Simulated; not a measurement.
## Energy profile

The step: C₂H₇AlS ([CH3][Al]([CH3])[SH]) → CH₃AlS ([CH3][Al][S]) + CH₄; bonds formed: C2–H4; bonds broken: Al1–C2, S3–H4 (atoms numbered as in the saddle structure below).

Al1  (0.039, -0.454, -0.702)
C2  (0.671, 1.376, 0.172)
S3  (0.947, -0.143, -2.540)
H4  (0.971, 0.951, -1.139)
C5  (-1.024, -1.512, 0.523)
H6  (1.260, 2.249, -0.125)
H7  (1.171, 0.955, 1.051)
H8  (-0.318, 1.755, 0.450)
H9  (-1.925, -0.973, 0.830)
H10  (-0.460, -1.754, 1.427)
H11  (-1.333, -2.449, 0.053)
(Å)

Electronic energies by CCSD(T) at an estimated basis limit (MP2 extrapolated from triple and quadruple zeta, plus CCSD(T) − MP2 in triple zeta), on PBE0-D4/def2-TZVP structures; C$_{2}$H$_{7}$AlS, singlet; no counterpoise correction. Basis: def2-TZVPP and def2-QZVPP; cores frozen in the correlated methods. Extrapolation: Hartree–Fock as exp(−7.88 √X), correlation as X^−2.97.

Give the profile in eV, counted from the start structure. (To be estimated.)

Computed:
| point | eV |
| --- | --- |
| start structure | 0.000 |
| saddle | 1.957 |
| end structure | 0.818 |
| separated: CH$_{3}$AlS (linked as [CH3][Al][S]; Al1, S3, C5, H9, H10, H11; singlet) + CH$_{4}$ (C2, H4, H6, H7, H8; singlet) | 0.892 |

The T1 diagnostic stays at or below 0.016.

For scale, one of the runs: CCSD(T)/def2-TZVPP, 244 basis functions, launched by `dft run in.yaml --threads 4 --pin off --events-out ev --progress --plain --max-ram 9574MiB`. Time: 2.3 min of wall clock on 4 CPU threads of an Intel Xeon; the host was shared. Peak host memory: 4.5 GiB.
